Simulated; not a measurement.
Basis sets compared for C₆H₁₆Si₄, a cluster cut from zinc blende SiC (hydrogen-capped). Charge 0, multiplicity 1. Geometry PBE-D4/def2-SVP. The program on 2 threads of AMD EPYC 7R13 on a shared host and a share (18 GiB) of an NVIDIA H100 80GB HBM3; times are rough, and most runs start from earlier orbitals.

```tsv
atom	x (Å)	y (Å)	z (Å)
C1	0.5621	-1.0364	1.8329
C2	-1.9928	-0.8743	0.1168
C3	-0.6800	1.7062	1.1732
C4	1.9928	0.8744	-0.1167
C5	-0.5617	1.0363	-1.8329
C6	0.6796	-1.7061	-1.1731
Si7	-1.0749	-0.1041	1.5905
Si8	1.6474	-0.9514	0.2765
Si9	-0.9551	-0.7863	-1.4715
Si10	0.3824	1.8421	-0.3954
H11	0.3528	-2.0992	2.0847
H12	1.1134	-0.6049	2.6969
H13	-2.2396	-1.9347	0.3434
H14	-2.9593	-0.3465	-0.0385
H15	-0.1473	2.1789	2.0273
H16	-1.6269	2.2724	1.0331
H17	2.5655	1.3344	0.7183
H18	2.6335	0.9467	-1.0228
H19	-1.5065	1.5930	-2.0183
H20	0.0417	1.1105	-2.7641
H21	0.4722	-2.7788	-0.9654
H22	1.3009	-1.6726	-2.0949
H23	-1.9203	-0.1861	2.8415
H24	2.9432	-1.6998	0.4939
H25	-1.7063	-1.4047	-2.6290
H26	0.6831	3.2910	-0.7063
```

Single mean-field runs in def2-TZVP are fitted with def2-universal-jkfit.

Binding counts from free atoms (C triplet, Si triplet, H doublet) in the same basis, without a counterpoise term.

```
           level  functions  energy (Eh)  HOMO (eV)  LUMO (eV)  binding per atom (eV)  wall time
       HF/STO-3G         82   -1376.3998      -8.54      12.42                   4.06       17 s
        HF/6-31G        138   -1392.0432     -10.43       4.34                   2.82       15 s
 PBE-D4/def2-SVP        236   -1394.9254      -6.46      -0.15                   4.13       17 s
PBE0-D4/def2-SVP        236   -1395.0981      -7.70       0.65                   4.10       17 s
```

Estimate the rows for PBE-D4/def2-TZVP, PBE0-D4/def2-TZVP (with forces).


```
                          level  functions  energy (Eh)  HOMO (eV)  LUMO (eV)  binding per atom (eV)  wall time
               PBE-D4/def2-TZVP        430   -1395.5913      -6.51      -0.46                   4.11       13 s
PBE0-D4/def2-TZVP (with forces)        430   -1395.7538      -7.71       0.34                   4.09       14 s
```
